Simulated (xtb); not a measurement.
xtb input:

```bash
xtb mol.xyz --gfnff --opt tight --chrg 0 --uhf 0
```
mol.xyz:
```
8

F     -1.49152392     1.04101960    -0.92024807
C     -0.98825372    -0.01258050    -0.25927649
F     -1.48961342    -1.12234965    -0.82256007
F     -1.40504679     0.04416596     1.00556499
C      0.54367755    -0.01654743    -0.37708732
Cl     1.21719150    -1.45348295     0.41590117
Cl     1.21459454     1.48719484     0.28311342
H      0.80275161    -0.06385786    -1.42987677
```

Problem. What final total energy does it print?

Solution. -0.86162 Eh (GFN-FF).
